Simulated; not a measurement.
Computed with an electronic-structure code on PBE0-D4/def2-TZVP structures; ΔE is electronic, products minus reactants. CCSD(T)/CBS is the MP2 limit (def2-TZVPP, def2-QZVPP) plus CCSD(T) − MP2 in def2-TZVPP, frozen cores. Functionals use def2-TZVPP. One conformer a species, not always the lowest. Close contacts that the SMILES don't draw, and that count in the energies: Al···Cl 2.46 Å in `Cl[CH2][AlH][Cl]`.

Consider the redistribution: `O=C=NB(F)Cl` + `Cl[CH2][AlH][Cl]` → `FB(Cl)CCl` + `O=C=[N][AlH][Cl]`.

```json
{"level": "revPBE-D4", "ΔE (kcal/mol)": "-6.8"}
{"level": "revPBE", "ΔE (kcal/mol)": "-7.3"}
{"level": "PBE0", "ΔE (kcal/mol)": "-8.0"}
{"level": "SCS-MP2/def2-TZVPP", "ΔE (kcal/mol)": "-10.6"}
```

(1) What does CCSD(T)/CBS give? (An estimate is asked.)

Largest T1 diagnostic among the species: 0.015.

Results:

(1) Computed: -9.7 kcal/mol. The listed levels differ from it by 2.9, 2.4, 1.7, -0.9 kcal/mol.

From PBE to PBE0 (25 % exact exchange), in def2-TZVPP and without D4, ΔE moves by −1.2 kcal/mol. In def2-TZVPP, CCSD(T) changes the Hartree–Fock value by +3.3 kcal/mol (the triples alone add +0.9 kcal/mol) and MP2 changes it by +3.3 kcal/mol. Leaving LDA and LC-ωPBE aside and taking each functional with its dispersion term where it has one, the values, not all of them listed here, spread over 3.9 kcal/mol, from BHLYP-D4 to PBE-D4. LDA lies +1.3 kcal/mol from PBE without D4.

CCSD(T)/CBS has its own doubt, a few kJ/mol and more with outer-core shells, so smaller differences from it don't rank the levels.

Wall-clock times of runs on species here (6 to 7 atoms): LC-wPBE/def2-TZVPP single point (2 runs), 3.2 to 3.3 s each; PBE0-D4/def2-TZVPP single point (4 runs), 3.2 to 8.1 s each; MP2/def2-QZVPP single point (4 runs), 18 to 29 s each; PBE0-D4/def2-TZVP vibrational analysis (4 runs), 1.8 to 3.2 min each. They ran on 2 threads of Arm Neoverse V1 (where recorded). Some hosts were shared with other jobs. The program was a development build.
